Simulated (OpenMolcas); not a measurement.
A calculation on Cf3+.

```yaml
Program: OpenMolcas 26.06
Method: CASSCF
Basis: ANO-DK3 with its outer primitives freed [12s10p7d6f]
Scalar_Hamiltonian: DKH3, finite nucleus
Active_space: 9 electrons in 7 orbitals (5f)
State_averaging: 2S+1 = 6 odd, 21 roots; 2S+1 = 4 odd, 224 roots (128 in the spin-orbit step); 2S+1 = 2 odd, 249 roots kept (CI in the orbitals of an earlier block, 143 in the spin-orbit step)
Spin-orbit_coupling: state interaction with AMFI integrals over the reference wave functions, term energies averaged over their components
```

(1) Which level of the active space comes out lowest?

(2) How high does 5f9 6H* 13/2 lie?

(3) The level at 19156 cm-1 has J = 15/2. What is it made of, and what is its g factor?

## Answers

(1) 5f9 6H* 15/2, with 76 % of that term.

(2) 8180 cm-1 above the lowest level.

(3) 25 % 5f9 2K* 15/2, 18 % 5f9 4I*(1), 17 % 5f9 2L*; g = 1.090, against 1.067 from Landé's formula for the pure leading term.

High states are left out of the spin-orbit mixing, so the order of close 5f levels may be wrong. Without dynamic correlation excited terms often stand tens of per cent too high (terms of higher spin than the ground term too low), and those without a measured partner can miss by more than the paired ones. Terms from blocks run as CI alone lack orbitals of their own. Only configurations of the active space appear.

A number in round brackets counts repeated terms of one configuration in the order of the reference energies. * marks odd parity.

Cost: the OpenMolcas run behind this took 3.9 min of wall time on one thread of Arm Neoverse V1. Command: `OMP_NUM_THREADS=1 MOLCAS_MEM=2252 MOLCAS_PROJECT=a pymolcas a.inp > a.log`. The host was shared, so the time is rough.
